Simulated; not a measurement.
Values are calculated unless marked as measured or tabulated.
Species: Md II. Configuration: [Rn] 5f14 (not the ground configuration).

Level of theory: scalar-relativistic Kohn-Sham, PBE, spin-polarised, spherical densities, finite nucleus; Fermi nuclear charge, rms radius 5.89 fm (estimated from 0.836 A^(1/3) + 0.57 fm) (a radial shooting solver on a logarithmic mesh with Libxc functionals).

Energy parts (eV):
total: -968948.17
kinetic: 1190478.45
electron-nucleus: -2500119.56
Hartree: 355961.70
exchange-correlation: -15268.76

Orbitals (lengths in bohr, moments of r in powers of bohr):
orbital	occ.	eigenvalue (eV)	<r^2>
1s	2	-146210.6	0.0001988
2s	2	-28370.19	0.002931
2p	6	-22697.78	0.002774
3s	2	-7368.584	0.01883
3p	6	-5826.583	0.02105
3d	10	-4676.699	0.01770
4s	2	-1973.443	0.08519
4p	6	-1471.739	0.1023
4d	10	-1033.501	0.1105
4f	14	-593.1401	0.1040
5s	2	-454.1478	0.3458
5p	6	-292.8649	0.4488
5d	10	-142.3119	0.6061
6s	2	-63.5808	1.721
6p	6	-28.0705	2.975
5f	14	-6.9776	1.694

The highest occupied level is 5f at -6.978 eV. The density falls to 0.001 e/bohr^3 at r = 3.75 bohr. Summed over all electrons, <r^2> = 58.16 bohr^2, which gives a Langevin (diamagnetic) susceptibility term of -46.1 x 10^-6 cm^3/mol.

Run time: the calculation behind this took 0.56 s on one thread (processor not recorded).
